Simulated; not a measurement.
Reactions of `[SiH3]BO[SiH3]`.

Computed with an electronic-structure code on PBE0-D4/def2-TZVP structures; ΔE is electronic, products minus reactants. CCSD(T)/CBS adds triple-zeta CCSD(T) − MP2 to the extrapolated MP2 energy (def2 sets, frozen cores). This one scheme is used for every species. One conformer a species, not always the lowest.

Order these by ΔE at CCSD(T)/CBS, lowest first. (Best estimate.)
A. `[SiH3]BO[SiH3]` + `OCF` → `FCOBO[SiH3]` + SiH₄
B. `[SiH3]BO[SiH3]` + `N[SiH](N)N` → `N[SiH](N)N[SiH3]` + `BO[SiH3]`
C. `[SiH3]BO[SiH3]` + `B[Si](O)(F)Cl` → `B[Si](F)(Cl)O[SiH3]` + `OB[SiH3]`
D. `[SiH3]BO[SiH3]` + `C[SiH2]O` → `C[SiH2]OB[SiH3]` + `O[SiH3]`
E. `[SiH3]BO[SiH3]` + HCl → `[SiH3]OBCl` + SiH₄
F. `[SiH3]BO[SiH3]` + `NBCN` → `NBC(N)[SiH3]` + `OB[SiH3]`
G. `[SiH3]BO[SiH3]` + `CC#CS` → `CC#CS[SiH3]` + `OB[SiH3]`
H. `[SiH3]BO[SiH3]` + `O[SiH3]` → `[SiH3]OBO[SiH3]` + SiH₄

H (-170.2 kJ/mol), A (-160.8 kJ/mol), E (-125.9 kJ/mol), B (-78.3 kJ/mol), C (-22.0 kJ/mol), D (-1.7 kJ/mol), G (+21.6 kJ/mol), F (+79.7 kJ/mol).

Largest T1 diagnostic: 0.014, for `OB[SiH3]`.

Wall times of runs on species here (2 to 14 atoms): PBE0-D4/def2-TZVP relaxation (20 runs), 0.65 s to 3.1 min each; PBE0-D4/def2-TZVP vibrational analysis (16 runs), 1.5 s to 3.2 min each. They ran on 2 to 4 threads of various AMD EPYC, Arm Neoverse and Intel Xeon processors (where recorded). Some hosts were shared, and the program was a development build.
